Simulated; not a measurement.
Values are calculated unless marked as measured or tabulated.
Problem. The mean radii <r> (bohr) of the occupied orbitals of an atom or ion are listed with their occupations. Code: a radial shooting solver on a logarithmic mesh with Libxc functionals. Model: scalar-relativistic Kohn-Sham, r2SCAN, spin-unpolarised, spherical densities, finite nucleus; meta-GGA in the generalised Kohn-Sham scheme; Fermi nuclear charge, rms radius of each element as measured or else 0.836 A^(1/3) + 0.57 fm.

| orbital | occ. | <r> |
|---|---|---|
| 1s | 2 | 0.01388 |
| 2s | 2 | 0.05826 |
| 2p | 6 | 0.05413 |
| 3s | 2 | 0.1502 |
| 3p | 6 | 0.1542 |
| 3d | 10 | 0.1403 |
| 4s | 2 | 0.3258 |
| 4p | 6 | 0.3502 |
| 4d | 10 | 0.3640 |
| 4f | 14 | 0.3624 |
| 5s | 2 | 0.6840 |
| 5p | 6 | 0.7687 |
| 5d | 10 | 0.9070 |
| 6s | 2 | 1.519 |
| 6p | 6 | 1.849 |
| 5f | 2 | 1.541 |
| 6d | 1 | 2.784 |

Name the element and its charge.

Solution. Z = 91, protactinium, charge +2: Pa2+ in [Rn] 5f2 6d1. The 1s radius gives Z: for a bare nucleus <r> = (2 gamma + 1)/(2Z) with gamma = sqrt(1 - (Z/c)^2), 0.01371 bohr for Z = 91, and screening makes it slightly larger (0.01388 here). The occupations add up to 89, and the charge is Z minus that.

Cost: the calculation behind this took 0.23 s (wall time) on one thread of Arm Neoverse N1. The host was shared with other jobs.
